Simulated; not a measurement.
The numbers below are computed, except where a source is named.
All-electron atom: Hf20+ in [Ar] 3d10 4s2 4p5.75 4d10 4f6 5s0.25 (fractional occupations, a model configuration). Level of theory: Dirac Kohn-Sham, RPBE, spin-unpolarised, spherical densities, point nucleus; open shells are shared between the two j in proportion to 2j + 1 (a radial shooting solver on a logarithmic mesh with Libxc functionals).

Normalised radial functions P(r) = r R(r) (large component), r in bohr:

| r | 5p1/2 |
|---|---|
| 0.001759 | 0.0149 |
| 0.00229 | 0.0203 |
| 0.002982 | 0.0281 |
| 0.003914 | 0.0395 |
| 0.005097 | 0.0553 |
| 0.006637 | 0.0777 |
| 0.008642 | 0.1087 |
| 0.01125 | 0.1504 |
| 0.01477 | 0.2053 |
| 0.01923 | 0.2678 |
| 0.02504 | 0.3303 |
| 0.03261 | 0.3735 |
| 0.04246 | 0.3655 |
| 0.05529 | 0.2681 |
| 0.07258 | 0.0501 |
| 0.0945 | -0.2425 |
| 0.1231 | -0.4897 |
| 0.1602 | -0.4985 |
| 0.2086 | -0.1444 |
| 0.2717 | 0.4289 |
| 0.3566 | 0.7726 |
| 0.4643 | 0.4382 |
| 0.6046 | -0.4363 |
| 0.7873 | -1.1703 |
| 1.025 | -1.1946 |
| 1.335 | -0.6717 |
| 1.752 | -0.1903 |
| 2.282 | -0.0260 |
| 2.971 | -0.0014 |

5p1/2 (empty): eigenvalue -443.79 eV, 3 radial nodes at r = 0.0762, 0.224, 0.535 bohr, <r> = 0.922 bohr, 90 % of the charge inside 1.29 bohr.

The run behind this took 0.21 s on one thread (processor not recorded).
